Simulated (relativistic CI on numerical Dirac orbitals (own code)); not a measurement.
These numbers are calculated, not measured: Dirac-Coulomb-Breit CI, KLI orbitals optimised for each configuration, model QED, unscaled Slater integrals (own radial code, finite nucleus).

The strongest absorption lines from the ground level of an ion, among the configurations computed and to levels below about 575 eV (vacuum wavelength in Å, gf): 27.925 (2.2), 34.889 (6.8), 35.225 (2.1), 36.725 (2.2), 53.655 (7.3), 60.531 (2.1), 62.061 (3.7), 63.484 (2.4).

Q: Which ion is it?
A. Bh XXXVII
B. Md XXXIII
C. Bh XXXIX
D. Ds XLII

A: C. Bh XXXIX has 69 electrons and the ground level 5s²5p⁶5d ²D3/2; the strongest line goes to 5s²5p⁶5f ²F°5/2. The pattern of lines fixes the number of electrons, and along that sequence the line energies rise steadily with the charge (about as its square where n changes within one kind of shell, about linearly where n is kept but much faster in heavy ions where fine structure, which grows about as Z⁴, sets the gap, and irregularly where shells cross), which fixes Z. Configurations outside the model, such as inner-shell arrays, can give stronger lines. At this charge energies of transitions that change n are usually good to better than 1 %, and those within a shell (Δn = 0) to a few per cent.

LS names give the leading component of a level, which can be under half, so a name can repeat, a term be missing and a line seem to break the LS rules.

The run behind this took 3 s (wall time) on one thread of Arm Neoverse N1. The host was shared, so the time is rough.
